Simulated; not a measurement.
Ge₂C₅⁺. Charge 1, multiplicity 2. Geometry r2SCAN-D4/def2-SVP, that of the neutral singlet; atoms count from 1.

```xyz
7

Ge   -0.069    1.836    1.412
Ge    0.604    1.800   -1.327
C     0.113   -1.023   -1.085
C    -0.419    0.083    1.742
C     0.436    0.038   -1.739
C    -0.409   -0.995    1.038
C    -0.255   -1.739   -0.040
```

The structure comes from a short search, and lower isomers may exist.

**Question.** Estimate the Mulliken populations from the PBE0/def2-TZVP orbitals of the program.

**Answer.** 
```json
{"atom": "Ge1", "charge (e)": "0.39", "spin (α − β)": "0.14"}
{"atom": "Ge2", "charge (e)": "0.39", "spin (α − β)": "0.14"}
{"atom": "C3", "charge (e)": "0.12", "spin (α − β)": "-0.20"}
{"atom": "C4", "charge (e)": "-0.03", "spin (α − β)": "0.32"}
{"atom": "C5", "charge (e)": "-0.03", "spin (α − β)": "0.32"}
{"atom": "C6", "charge (e)": "0.12", "spin (α − β)": "-0.20"}
{"atom": "C7", "charge (e)": "0.06", "spin (α − β)": "0.49"}
```
Mulliken values depend strongly on the basis.

**Question.** Where does the spin sit?

**Answer.** Summed by element: Ge 0.27, C 0.73, of 1 unpaired in all. Largest on single atoms: C7 0.49, C4 0.32, C5 0.32.

**Question.** And the Mayer bond orders between heavy atoms (over 0.3)?

**Answer.** Ge1–Ge2 0.40 (2.82 Å); Ge1–C4 1.18 (1.82 Å); Ge2–C5 1.18 (1.82 Å); C3–C5 2.00 (1.29 Å); C3–C7 1.50 (1.32 Å); C4–C6 2.00 (1.29 Å); C6–C7 1.50 (1.32 Å).
